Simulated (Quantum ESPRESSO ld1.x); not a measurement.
Problem. The aim is the technetium ion Tc+ in [Kr] 4d5 5s1. This ld1.x (Quantum ESPRESSO 7.5) run was made with `OMP_NUM_THREADS=1 ld1.x < ld1.in > ld1.out`. Can the result be used? Name any fault.

```
 &input
    zed=43.0,
    iswitch=1,
    rel=1,
    lsd=1,
    dft='SLA-VWN',
    config='[Kr] 4d5 5s1',
    beta=1.5,
    prefix='ld1',
    max_out_wfc=37,
    file_charge='ld1.rho',
 /
```

Output (excerpt):

```
     Program LD1 v.7.5 starts

     --------------------------- All-electron run ----------------------------

     scalar relativistic calculation

     atomic number is 43.00
     dft =SLA-VWN   lsd =1 sic =0 latt =0  beta=1.50 tr2=1.0E-14
     Exchange-correlation= SLA-VWN
                           (   1   2   0   0   0   0   0)
     mesh =2047 r(mesh) = 100.16310 a.u. xmin = -8.00 dx = 0.00800
     1 Ry =  13.60569312 eV, c = 137.03599908

     n l     nl                  e(Ry)          e(Ha)          e(eV)
     1 0     1S 1( 1.00)     -1532.2622      -766.1311    -20847.4890
     2 0     2S 1( 1.00)      -219.1274      -109.5637     -2981.3803
     2 1     2P 1( 3.00)      -196.3115       -98.1557     -2670.9536
     3 0     3S 1( 1.00)       -38.5675       -19.2838      -524.7376
     3 1     3P 1( 3.00)       -31.0814       -15.5407      -422.8836
     4 0     4S 1( 1.00)        -6.0234        -3.0117       -81.9528
     4 1     4P 1( 3.00)        -3.9735        -1.9868       -54.0623
     3 2     3D 1( 5.00)       -18.9293        -9.4647      -257.5467
     4 2     4D 1( 5.00)        -1.1321        -0.5661       -15.4037
     5 0     5S 1( 1.00)        -0.9137        -0.4569       -12.4318
     1 0     1S 2( 1.00)     -1532.2599      -766.1300    -20847.4586
     2 0     2S 2( 1.00)      -219.0809      -109.5405     -2980.7479
     2 1     2P 2( 3.00)      -196.2749       -98.1375     -2670.4566
     3 0     3S 2( 1.00)       -38.5331       -19.2665      -524.2695
     3 1     3P 2( 3.00)       -31.0440       -15.5220      -422.3749
     4 0     4S 2( 1.00)        -5.7974        -2.8987       -78.8772
     4 1     4P 2( 3.00)        -3.7321        -1.8661       -50.7783
     3 2     3D 2( 5.00)       -18.8799        -9.4400      -256.8741
     4 2     4D 2( 0.00)        -0.8787        -0.4393       -11.9547
     5 0     5S 2( 0.00)        -0.7393        -0.3697       -10.0592

     final scf error:  1.3E-15 reached in  21 iterations

     Etot =   -8562.285611 Ry,   -4281.142806 Ha, -116495.830457 eV
     Total magnetization:    6.00 Bohr mag.

     Ekin =    8838.777108 Ry,    4419.388554 Ha,  120257.688919 eV
     Encl =  -20621.806701 Ry,  -10310.903351 Ha, -280573.973621 eV
     Eh   =    3468.452505 Ry,    1734.226252 Ha,   47190.700391 eV
     Exc  =    -247.708523 Ry,    -123.854261 Ha,   -3370.246146 eV
```

Solution. Yes, it can be used (harmless). The line at issue: beta=1.5. The Broyden-type mixing copes: 21 iterations against 22, same energy.

Of two timed runs behind this, the shorter took 0.79 s of wall time and the longer 0.81 s, on one thread (processor not recorded).
